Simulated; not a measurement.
Reactions of `C[CH2][Al]([SiH3])[Cl]`.

Program: an electronic-structure code. Geometries: PBE0-D4/def2-TZVP. ΔE: electronic, gas phase. CCSD(T)/CBS is the MP2 limit (def2-TZVPP, def2-QZVPP) plus CCSD(T) − MP2 in def2-TZVPP, frozen cores. This one scheme is used for every species. Functionals use def2-TZVPP. B3LYP here is the variant with VWN-RPA as its local correlation; programs differ in this. For Br outer-core shells are correlated without core-valence functions, which leaves a few kJ/mol of doubt a bond. Scalar relativity is left out up to krypton. One conformer a species, not always the lowest. Close contacts that the SMILES don't draw, and that count in the energies: Cl···Al 2.48 Å in `[SiH3][CH2][AlH][CH2]Cl`; Cl···Al 2.56 Å in `C[CH]([AlH2])[SiH2]Cl`.

```csv
reaction,B3LYP-D4 (eV),MP2/CBS(def2) (eV),PBE0-D4 (eV),B2PLYP (eV),CCSD(T)/CBS(def2) (eV)
`C[CH2][Al]([SiH3])[Cl]` → `C[SiH2][Al]([CH3])[Cl]`,-0.52,-0.56,-0.53,-0.54,-0.53
`C[CH2][Al]([SiH3])[Cl]` → `[SiH3][CH2][AlH][CH2]Cl`,1.78,1.73,1.83,1.79,1.77
`C[CH2][Al]([SiH3])[Cl]` + H₂O → `C[CH2][Al]([OH])[Cl]` + SiH₄,-1.45,-1.49,-1.25,-1.52,-1.40
`C[CH2][Al]([SiH3])[Cl]` + HBr → `C[CH2][Al]([Cl])[Br]` + SiH₄,-1.65,-1.83,-1.56,-1.71,-1.70
`C[CH2][Al]([SiH3])[Cl]` + `C=C(O)[SiH2]O` → `C[CH2][Al]([OH])[Cl]` + `C=C([SiH3])[SiH2]O`,-2.03,-2.30,-1.86,-2.10,-2.13
`C[CH2][Al]([SiH3])[Cl]` + `F[SiH](F)[SiH3]` → `[F][Al]([SiH3])[Cl]` + `CC[SiH](F)[SiH3]`,-0.51,-0.53,-0.50,-0.51,-0.52
`C[CH2][Al]([SiH3])[Cl]` + H–F → `C[CH2][Al]([F])[SiH3]` + HCl,-0.22,-0.13,-0.12,-0.25,-0.17
`C[CH2][Al]([SiH3])[Cl]` → `C[CH]([AlH2])[SiH2]Cl`,0.63,0.47,0.62,0.66,0.58
`C[CH2][Al]([SiH3])[Cl]` + `BN[SiH2]Cl` → `BN(CC)[SiH2]Cl` + `[SiH3][AlH][Cl]`,0.59,0.62,0.61,0.63,0.59
`C[CH2][Al]([SiH3])[Cl]` + H₂ → `[CH3][Al]([SiH3])[Cl]` + CH₄,-0.90,-0.84,-0.88,-0.94,-0.87
```

Largest T1 diagnostic: 0.013, for `F[SiH](F)[SiH3]`.

Wall times of runs on species here (2 to 14 atoms): CCSD(T)/def2-QZVPP single point (7 runs), 0.15 to 12 s each on 2 threads; PBE0-D4/def2-TZVP vibrational analysis (16 runs), 0.15 s to 5.9 min each on 2 to 4 threads. They ran on various AMD EPYC, Arm Neoverse and Intel Xeon processors (where recorded). Some hosts were shared, so the times are rough. The program was a development build.
